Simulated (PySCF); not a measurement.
Task: Write Cartesian coordinates for MoCp(NO)2F, `[O+]#[N]->[Mo-]1234([F])(<-[N]#[O+])<-[cH]5[cH]->1[cH]->2[cH-]->3[cH]->45` as optimised with PBE0-D3(BJ)/def2-SVP. (Singlet state.)

Result: 
```xyz
16
C5H5FMoN2O2 angstrom
Mo    -0.0967   -0.1726   -0.9511
C     -1.2911    0.0081    1.0992
C     -0.2587    0.9982    1.0448
C      0.9894    0.3298    1.0379
C      0.7379   -1.0784    1.0877
C     -0.6651   -1.2607    1.1338
H     -2.3633    0.1981    1.1194
H     -0.4104    2.0771    1.0221
H      1.9704    0.8033    1.0094
H      1.4903   -1.8658    1.0982
H     -1.1800   -2.2203    1.1146
N      1.4631    0.0418   -1.8387
O      2.5415    0.3207   -2.1803
N     -0.8251    1.2330   -1.8223
O     -1.2218    2.2760   -2.1559
F     -0.9148   -1.7222   -1.7525
```

Any rigid rotation of these coordinates is as good. Atoms count from 1 in this order. Mo1 (molybdenum bonded to 5 C, F and 2 N) has angles from 34.3° to 148.2°. The 5 C–Mo bonds span 2.320 Å (Mo1–C3) to 2.419 Å (Mo1–C6), a spread of 0.099 Å.

Bonds between heavy atoms (Å): Mo1–C2 2.380, Mo1–C3 2.320, Mo1–C4 2.321, Mo1–C5 2.382, Mo1–C6 2.419, Mo1–N12 1.807, Mo1–N14 1.807, Mo1–F16 1.927, C2–C3 1.431, C2–C6 1.415, C3–C4 1.416, C4–C5 1.431, C5–C6 1.416, N12–O13 1.165, N14–O15 1.165.

Method used: PBE0-D3(BJ)/def2-SVP geometry optimisation, gas phase, def2 core potentials past Kr in PySCF 2.14.0.

Point group: Cs (tolerance 0.08 Å). Whether it is a minimum is left open (no frequencies). Torsions: Mo1–C2–C3–Mo1 0°, Mo1–C2–C6–Mo1 0°, Mo1–C3–C4–Mo1 0°, Mo1–C4–C5–Mo1 0°, Mo1–C5–C6–Mo1 0°.

The run took 3.7 min of wall time on one thread of an Intel Xeon 6975P-C, no GPU, shared host, and the process peaked at 0.95 GiB of memory. This is the geometry optimisation.
